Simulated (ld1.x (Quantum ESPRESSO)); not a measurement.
# Before and after: RRKJ potential for radon (Rn)

| Quantity | Value |
| --- | --- |
| Element | Rn (Z = 86) |
| Generator | ld1.x (Quantum ESPRESSO) 7.5 |
| Type | norm-conserving RRKJ (Kleinman–Bylander form) |
| Functional | PBE |
| Relativity | scalar-relativistic |
| Frozen core | [Xe] |
| Valence charge | 32 |
| Reference configuration | 4f14 5d10 6s2 6p6 |
| Partial waves | 6s (bound): rc 1.55 bohr; 6p (bound): rc 1.60 bohr; 4f (bound): rc 0.85 bohr; 5d (bound): rc 1.25 bohr |
| Local potential | the d channel |
| Core correction | none |
| rho0 | 0.01 |

All-electron outer shells of the reference configuration (PBE, scalar-relativistic, ld1.x):

```tsv
shell	level (eV)	outermost node (bohr)	outermost maximum (bohr)
4f	-216.66	–	0.32
5s	-201.65	0.42	0.72
5p	-127.78	0.45	0.81
5d	-46.27	0.48	0.94
6s	-21.88	0.90	1.64
6p	-7.71	1.04	2.06
```

Change: wave 4f (bound): rc 0.85 bohr becomes 4f (bound): rc 1.28 bohr.

Cutoffs: the cutoffs (Ry, on a coarse ladder) from which the occupation-weighted sum of valence levels, in a spherical-Bessel basis at the reference potential, stays within 10 and 1 mRy of its value at 400 Ry; they do not see the model core or the augmentation charge, which bear on the density cutoff. Errors are all-electron minus pseudo energies relative to the spin-unpolarised reference configuration.

Task: What does the change do?

Result: Both files keep a bound ghost (p, s); the number of tests that count goes from 7 to 0.

```csv
quantity,base,changed
"cutoff, loose",over 300 Ry,260 Ry
"cutoff, tight",over 300 Ry,over 300 Ry
loose cutoff by channel (10 mRy a level),"s 30 Ry, p 45 Ry, f over 300 Ry, d 55 Ry","s 30 Ry, p 45 Ry, f 160 Ry, d 55 Ry"
bound ghosts,"s, p","s, p"
"tests counted (converged, no solver errors)",7 of 7,0 of 7
s: phases at 1.76 bohr within 0.05 rad from the reference energy up to (Ry; the scan ends near 5),to the end of the scan,to the end of the scan
p: phases at 1.76 bohr within 0.05 rad from the reference energy up to (Ry; the scan ends near 5),0.4,0.4
d: phases at 1.76 bohr within 0.05 rad from the reference energy up to (Ry; the scan ends near 5),3.8,3.8
f: phases at 1.76 bohr within 0.05 rad from the reference energy up to (Ry; the scan ends near 5),-0.5,-1.0
```

Base: These tests converged, but a pseudo level misses the all-electron one widely, so the file describes the atom poorly there or has found another state: 4f14 5d10 6s2 6p5.5: 4f by 18.7 eV. Changed file: Tests not counted: all (the test run did not reproduce the reference configuration, from which every error is measured). A true bound ghost makes a file unfit for plane-wave use even where its test errors are small: the radial tests pick states by their node count and pass the ghost by. Where a test does run into it, the solver fails or the error is huge.

Run times: of two timed runs behind this, the shorter took 2.8 s of wall time and the longer 3.1 s, on one thread (processor not recorded).
